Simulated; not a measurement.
The numbers below are computed, except where a source is named.
All-electron atom: U74+ in [Ar].

Code: a radial shooting solver on a logarithmic mesh with Libxc functionals. Model: scalar-relativistic Kohn-Sham, PBE, spin-unpolarised, spherical densities, point nucleus.

Energy parts (eV):
total: -579493.78
kinetic: 710536.32
electron-nucleus: -1336788.58
Hartree: 53189.61
exchange-correlation: -6431.13

Orbitals (lengths in bohr, moments of r in powers of bohr; r(max) is where P^2 peaks; r(90%) holds 90 % of the orbital's charge):
orbital  occ.  eigenvalue (eV)  r(90%)  <1/r>    r(max)
1s          2        -122525.7  0.0252  123.1  0.008111
2s          2        -27960.12  0.0887  29.21   0.04809
2p          6        -24292.42  0.0863  24.34   0.04107
3s          2        -10972.84   0.204  11.45    0.1319
3p          6        -9921.408   0.210  10.08    0.1331

The highest occupied level is 3p at -9921.4 eV. For comparison, the ionisation energy in NIST's Atomic Spectra Database is 9720 eV (theoretical). In exact Kohn-Sham theory the highest level is minus the ionisation energy; the functional's error, spin-orbit coupling or QED terms that a run lacks, the filling of open shells and the uncertainty of a tabulated value can all part the two.

Beside tabulated values, note that scalar-relativistic runs lack spin-orbit coupling.

The calculation behind this took 0.07 s of wall time on one thread (processor not recorded).
